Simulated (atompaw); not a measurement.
**How hard is this Ra (Z = 88) PAW (atompaw) potential?**

radium, PAW, made with atompaw 4.2.0.5 (PBEsol, scalar-relativistic). Core [Xe] 4f14 5d10, reference 6s2 6p6 6d0 7s1.75 7p0.25. Waves: 6s (bound): rc 2.20 bohr; 7s (bound): rc 3.00 bohr; 6p (bound): rc 3.00 bohr; 7p (bound): rc 3.00 bohr; 6d (bound, empty): rc 3.00 bohr; 6d channel at 0.25 Ry: rc 3.00 bohr; 5f channel at -0.1 Ry: rc 3.00 bohr; 5f channel at 0.65 Ry: rc 3.00 bohr. Local part: ultrasoft scheme with l = 4 at -0.5 Ry, radius 2.70 bohr. Core correction: smooth core density matched at 2.15 bohr. Augmentation charge: gaussian compensation charge, radius 2.20 bohr; PAW radius 3.00 bohr; waves and projectors: custom rrkj gramschmidtortho.

The pseudo-atom Hamiltonian at the reference potential is diagonalised in spherical Bessel functions j_l(qr) that vanish at 20 bohr, with q² up to the cutoff. All-electron valence levels (Ry): 6s -2.6013, 7s -0.2579, 6p -1.2462, 7p -0.0856, 6d -0.1150.

How do the lowest levels (Ry) of each channel move with the cutoff, and are there ghosts?

```
cutoff (Ry)     s #1     s #2     s #3     p #1     p #2     d #1    d #2    f #1    f #2  Σ f·Δε (mRy)
          8  -2.5972  -0.2541  -0.0058  -1.2452  -0.0822  -0.1138  0.0390  0.0736  0.1677          22.2
         10  -2.6004  -0.2572  -0.0065  -1.2460  -0.0840  -0.1148  0.0388  0.0733  0.1622           4.6
         12  -2.6011  -0.2577  -0.0066  -1.2461  -0.0851  -0.1150  0.0388  0.0731  0.1581           1.9
         15  -2.6012  -0.2577  -0.0066  -1.2462  -0.0854  -0.1150  0.0388  0.0730  0.1565           0.7
         18  -2.6012  -0.2578  -0.0066  -1.2462  -0.0854  -0.1150  0.0388  0.0730  0.1564           0.4
         21  -2.6012  -0.2578  -0.0066  -1.2462  -0.0854  -0.1150  0.0388  0.0730  0.1564           0.3
        400  -2.6013  -0.2578  -0.0066  -1.2462  -0.0855  -0.1150  0.0388  0.0730  0.1564           0.0
```

Result: no extra level below or beside the all-electron valence levels (s, p, d, f tested); 10 mRy is reached at 10 Ry and 1 mRy at 15 Ry.

Time and hardware: the atompaw run behind this took 12 s on one thread (processor not recorded).
